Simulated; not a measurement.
A geometry optimisation was started from the structure below. SiBr4 (intended: SMILES Br[Si](Br)(Br)Br), every atom displaced at random, sigma 0.20 A.

```xyz
5

Br    -1.1461    -1.7043    -1.1696
Si     0.2577    -0.0564     0.1347
Br    -1.2629     2.2614     0.0407
Br     2.1280     0.3101    -1.0273
Br     0.0234    -0.8108     2.0216
```
Charge 0, spin multiplicity 1.

The numbers are results of PBE0/def2-TZVP, restricted as run, not measurements.

After 5 energy evaluations the energy has fallen by 50.3 kcal/mol and the intended bonds are there. Against the start: Newly counted as bonds: Si2–Br3 (2.77 → 2.20 Å). The end point (Td): not tested (no Hessian).

Final geometry:
```xyz
5

Br    -1.1002    -1.4798    -1.1915
Si     0.0000    -0.0001     0.0000
Br    -1.0869     1.9073    -0.0149
Br     1.9990     0.2907    -0.8596
Br     0.1882    -0.7182     2.0661
```

Bonds are judged by distance (1.2 times the sum of covalent radii, 1.32 for bridging hydrogen, 1.5 where pieces are held stiffly; atoms across a flat four-ring of two O, N, S or halogen bridges, and doubly bridged s-block atoms, are not joined).
